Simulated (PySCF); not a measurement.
Dipole moment (D) of eight silicon and germanium compounds: PBE beside r2SCAN, computed with PySCF for isolated molecules in the bases named; differences from unrounded values. The eight are the first of their class met in an unordered collection, after screening for sound electronic states; none was chosen by its value, except that the dipole had to exceed 0.05 D. Each molecule has one DFT geometry for both levels.

```csv
molecule,basis,r2SCAN,PBE,difference
"C2H8FNSi2, SMILES [SiH2]1C[C@H](F)[Si@H]1N",def2-TZVP,1.94,1.87,-0.07
"Si(F)(OH)2(SMe) (CH5FO2SSi), SMILES CS[Si](O)(O)F",def2-TZVP,0.97,0.90,-0.07
"BrF2GeHO, SMILES [OH][Ge]([Br])([F])[F]",def2-TZVP,1.17,1.15,-0.03
"Ge(Cl)2(Me)(OH) (CH₄Cl₂GeO), SMILES [CH3][Ge]([OH])([Cl])[Cl]",def2-TZVP,1.54,1.50,-0.04
"C2H6N2Si2, SMILES C1[SiH2][SiH2]N=CN=1",def2-TZVP,1.78,1.67,-0.11
"C₂H₈O₂Si, SMILES CC[SiH](O)O",def2-TZVP,1.85,1.79,-0.06
"Si(NMe2)(SH) (C₂H₇NSSi), SMILES CN(C)[Si]S (connectivity only; charge and spin as stated), neutral, multiplicity 1",def2-TZVP,1.83,1.79,-0.04
"C4H9NSi, SMILES [SiH3]N1CC=CC1",def2-TZVP,1.21,1.19,-0.03
```

PBE lies below r2SCAN in 8 and above it in 0 of the eight; the mean signed difference is -0.06 and the largest -0.11 D.
